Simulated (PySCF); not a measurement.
Someone meant to run HF/6-31G, TDA run with PySCF on H2F2SSi (SMILES F[SiH](F)S), singlet, geometry from GFN2-xTB.

PySCF was given this input:
```python
from pyscf import gto, scf, tdscf

mol = gto.M(
    atom='''
Si   -0.43294657    0.19464555    0.35920645
F    -1.56097505   -0.68912823   -0.32481742
F    -0.49406170    1.57197833   -0.44174029
S     1.45055031   -0.72034231    0.01238124
H    -0.78645530    0.43973871    1.72912091
H     2.13423290    0.41504970   -0.05709177
''',
    basis='sto-3g',
    verbose=3,
)

mf = scf.RHF(mol)
mf.kernel()
td = mf.TDA()
td.nstates = 5
td.kernel()
td.analyze()
```

The log (banner, timings and long lists left out):

```
converged SCF energy = -876.073286822016
Excitation energies (eV)
[ 8.98345296 11.11688654 12.14742918 12.35195577 12.38283094]

** Singlet excitation energies and oscillator strengths **
Excited State   1:      8.98345 eV    138.01 nm  f=0.0011
Excited State   2:     11.11689 eV    111.53 nm  f=0.0161
Excited State   3:     12.14743 eV    102.07 nm  f=0.0965
Excited State   4:     12.35196 eV    100.38 nm  f=0.2335
Excited State   5:     12.38283 eV    100.13 nm  f=0.0137
```

Task: Find the mistake and give the fix.

Result: A minimal basis was used for excited states. The run ends without an error and gives excitation energies of 8.98, 11.12, 12.15, 12.35, 12.38 eV, where the correct input gives 7.73, 8.11, 9.65, 9.81, 10.40 eV. Mend: 6-31G.
```diff
 ''',
-    basis='sto-3g',
+    basis='6-31g',
 )
```
